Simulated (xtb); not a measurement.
xtb was given this input:
```
$ xtb mol.xyz --gfn 2 --uhf 1 --alpb hexane --json

# file mol.xyz
4

Si     0.25525364     0.24331611     0.24315598
F     -0.69074141    -0.73372896     1.06805322
F     -0.73927609     1.06837931    -0.68429241
F      1.03295628    -0.71314208    -0.76200346
```

### Question
What does this run give for the total energy, partial charges in atom order, dipole moment?

### Answer

The total energy is -16.0268 Eh and the partial charges in atom order is Si1 0.64, F2 -0.21, F3 -0.21, F4 -0.21. The dipole moment is 1.80 D.
